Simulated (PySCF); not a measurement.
C4H8BN, SMILES CB1C=N[C@H]1C.

The structure is a stationary point at PBE0-D3(BJ)/def2-SVP. The structure was generated by enumeration; whether it is a known compound was not checked.

Method: TDA-ωB97X/def2-SVPD in PySCF.

Vertical excitations. The molecule is in vacuum.

```json
[
 {"state": "S1", "energy (eV)": "4.07", "λ (nm)": "305", "f": "0.011", "main pairs": "HOMO→LUMO 87 %"},
 {"state": "S2", "energy (eV)": "5.88", "λ (nm)": "211", "f": "0.027", "main pairs": "HOMO−1→LUMO 37 %, HOMO→LUMO+2 32 %, HOMO→LUMO+1 18 %"},
 {"state": "S3", "energy (eV)": "6.35", "λ (nm)": "195", "f": "0.036", "main pairs": "HOMO−1→LUMO 54 %, HOMO→LUMO+2 24 %, HOMO→LUMO+1 10 %"},
 {"state": "S4", "energy (eV)": "7.00", "λ (nm)": "177", "f": "0.074", "main pairs": "HOMO−2→LUMO 83 %"},
 {"state": "S5", "energy (eV)": "7.40", "λ (nm)": "168", "f": "0.002", "main pairs": "HOMO−1→LUMO+2 43 %, HOMO−1→LUMO+1 31 %, HOMO→LUMO+2 7 %"},
 {"state": "S6", "energy (eV)": "7.43", "λ (nm)": "167", "f": "0.006", "main pairs": "HOMO→LUMO+1 45 %, HOMO→LUMO+2 26 %"},
 {"state": "S7", "energy (eV)": "8.12", "λ (nm)": "153", "f": "0.005", "main pairs": "HOMO−3→LUMO 46 %, HOMO−4→LUMO 20 %, HOMO−8→LUMO 8 %"},
 {"state": "S8", "energy (eV)": "8.21", "λ (nm)": "151", "f": "0.007", "main pairs": "HOMO→LUMO+3 58 %, HOMO→LUMO+5 14 %"},
 {"state": "S9", "energy (eV)": "8.29", "λ (nm)": "150", "f": "0.099", "main pairs": "HOMO−2→LUMO+2 37 %, HOMO−2→LUMO+1 18 %, HOMO→LUMO+4 11 %, HOMO−4→LUMO 7 %"},
 {"state": "S10", "energy (eV)": "8.57", "λ (nm)": "145", "f": "0.023", "main pairs": "HOMO→LUMO+4 52 %, HOMO−2→LUMO+2 10 %, HOMO−2→LUMO+1 9 %"},
 {"state": "T1", "energy (eV)": "3.15", "λ (nm)": "393", "f": "0", "main pairs": "HOMO→LUMO 88 %"},
 {"state": "T2", "energy (eV)": "4.70", "λ (nm)": "264", "f": "0", "main pairs": "HOMO−2→LUMO 72 %"},
 {"state": "T3", "energy (eV)": "5.24", "λ (nm)": "237", "f": "0", "main pairs": "HOMO→LUMO+2 40 %, HOMO→LUMO+1 23 %, HOMO−1→LUMO 18 %"},
 {"state": "T4", "energy (eV)": "5.70", "λ (nm)": "218", "f": "0", "main pairs": "HOMO−1→LUMO 68 %, HOMO→LUMO+2 13 %"}
]
```
Triplets are in the Tamm–Dancoff approximation.
